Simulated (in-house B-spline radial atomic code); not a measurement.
Configurations of Sg²⁺, with energies counted from [Rn] 5f14 (6d3/2)3 7s1. Computed with a radial B-spline atomic code at the basis-set limit: Dirac-Hartree-Fock, average of each configuration as written, Fermi nucleus of rms radius 5.96664 fm. Energies include first-order Breit, QED and recoil terms.

Occupations are held fixed; configurations that lie above the ionisation limit could autoionise.

| configuration | E - E(ref) (eV) | highest orbital | its <r> (bohr) |
| --- | --- | --- | --- |
| [Rn] 5f14 (6d5/2)3 7s1 | 3.9541 | 6d5/2 | 2.086 |
| [Rn] 5f14 (6d5/2)3 (10p1/2)1 | 24.437 | 10p1/2 | 16.14 |
| [Rn] (5f5/2)6 (5f7/2)7 (6d3/2)3 7s1 (10p1/2)1 | 47.82 | 10p1/2 | 15.82 |
| [Xe] 4f14 5d10 5f14 6s2 (6p1/2)1 (6p3/2)4 (6d3/2)3 (6d5/2)1 7s1 | 62.534 | 7s1/2 | 2.699 |
| [Xe] 4f14 5d10 5f14 6s2 (6p1/2)1 (6p3/2)4 (6d5/2)3 7s1 (8g9/2)1 | 87.58 | 8g9/2 | 28.5 |

Order these further configurations by energy, lowest first.
A. [Xe] 4f14 (5d3/2)3 (5d5/2)6 5f14 6s2 6p6 (6d5/2)3 (6f5/2)1 7s1
B. [Rn] 5f14 (6d5/2)2 7s1 (7f5/2)1
C. [Rn] 5f14 (6d3/2)1 (6d5/2)1 7s1 (7g7/2)1
D. [Rn] 5f14 (6d3/2)1 (6d5/2)2 8s1
E. [Xe] 4f14 5d10 5f14 6s2 (6p1/2)1 (6p3/2)4 (6d5/2)3 7s1 (8f5/2)1

D (16.058 eV), B (22.607 eV), C (23.774 eV), E (85.987 eV), A (240.11 eV).

Run times: 11 timed runs behind this needed 1.6 to 3.7 s of wall time each (median 1.7 s), on one thread (processor not recorded).
